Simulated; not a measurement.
Results of a calculation; reference values are marked as such.
Pu12+, configuration [Hg] 6p2.

Code: a radial shooting solver on a logarithmic mesh with Libxc functionals. Model: scalar-relativistic Kohn-Sham, SCAN, spin-polarised, spherical densities, finite nucleus; open shells are filled with parallel spins first (spin-orbit coupling, left out, can overturn this in heavy ions); meta-GGA in the generalised Kohn-Sham scheme; Fermi nuclear charge, rms radius 5.8948 fm.

Energy parts (eV):
part                       energy
total                  -803206.88
kinetic                 952167.71
electron-nucleus      -2023418.15
Hartree                 281226.67
exchange-correlation    -13183.11

Orbitals (lengths in bohr, moments of r in powers of bohr; <r^-3> diverges for s and p1/2; r(90%) holds 90 % of the orbital's charge):
\begin{tabular}{lrrrrrr}
orbital & occ. & eigenvalue (eV) & <r^2> & r(90%) & <1/r> & <r^-3> \\ \hline
1s up & 1 & -122508.9 & 0.0002464 & 0.0245 & 127.4 & - \\
1s down & 1 & -122508.8 & 0.0002464 & 0.0245 & 127.4 & - \\
2s up & 1 & -23299.28 & 0.003667 & 0.0867 & 30.09 & - \\
2s down & 1 & -23299.18 & 0.003667 & 0.0867 & 30.09 & - \\
2p up & 3 & -19253.08 & 0.003316 & 0.0851 & 24.83 & 52100 \\
2p down & 3 & -19252.94 & 0.003316 & 0.0851 & 24.83 & 52100 \\
3s up & 1 & -6093.045 & 0.02346 & 0.210 & 11.08 & - \\
3s down & 1 & -6092.923 & 0.02346 & 0.210 & 11.08 & - \\
3p up & 3 & -4971.063 & 0.02538 & 0.221 & 9.604 & 12760 \\
3p down & 3 & -4970.927 & 0.02538 & 0.221 & 9.604 & 12760 \\
3d up & 5 & -4024.202 & 0.02121 & 0.208 & 8.878 & 1386 \\
3d down & 5 & -4024.051 & 0.02121 & 0.208 & 8.878 & 1386 \\
4s up & 1 & -1730.132 & 0.1077 & 0.441 & 4.839 & - \\
4s down & 1 & -1729.984 & 0.1077 & 0.441 & 4.838 & - \\
4p up & 3 & -1362.228 & 0.1261 & 0.481 & 4.242 & 3400 \\
4p down & 3 & -1362.097 & 0.1261 & 0.481 & 4.242 & 3399 \\
4d up & 5 & -1000.694 & 0.1373 & 0.511 & 3.831 & 339.3 \\
4d down & 5 & -1000.506 & 0.1373 & 0.511 & 3.831 & 339.3 \\
4f up & 7 & -623.3760 & 0.1345 & 0.524 & 3.490 & 76.55 \\
4f down & 7 & -623.1238 & 0.1345 & 0.524 & 3.491 & 76.58 \\
5s down & 1 & -539.9991 & 0.4514 & 0.895 & 2.204 & - \\
5s up & 1 & -539.9484 & 0.4500 & 0.893 & 2.209 & - \\
5p down & 3 & -423.5206 & 0.5637 & 1.00 & 1.917 & 842.7 \\
5p up & 3 & -423.2898 & 0.5636 & 1.00 & 1.920 & 845.8 \\
5d up & 5 & -300.5433 & 0.7412 & 1.17 & 1.636 & 73.28 \\
5d down & 5 & -300.2900 & 0.7354 & 1.16 & 1.640 & 73.66 \\
6s up & 1 & -222.1553 & 1.732 & 1.74 & 1.071 & - \\
6s down & 1 & -218.4662 & 1.708 & 1.72 & 1.085 & - \\
6p up & 2 & -184.4186 & 2.181 & 1.95 & 0.9418 & 231.8 \\
\end{tabular}

The highest occupied level is 6p up at -184.42 eV. The electron density at the nucleus is 8.024e+06 e/bohr^3 (large components only). Spin moment in Bohr magnetons: 2. For comparison, the ionisation energy in NIST's Atomic Spectra Database is 200 eV (theoretical). In exact Kohn-Sham theory the highest level is minus the ionisation energy; the functional's error, spin-orbit coupling or QED terms that a run lacks, the filling of open shells and the uncertainty of a tabulated value can all part the two. Summed over all electrons, <r^2> = 24.14 bohr^2, which gives a Langevin (diamagnetic) susceptibility term of -19.1 x 10^-6 cm^3/mol. The density falls to 0.001 e/bohr^3 at r = 2.57 bohr.

Empty levels of this run are not shown, since the potential may be unsettled where no density lies.

Cost: the run behind this took 0.35 s of wall time on one thread (processor not recorded).
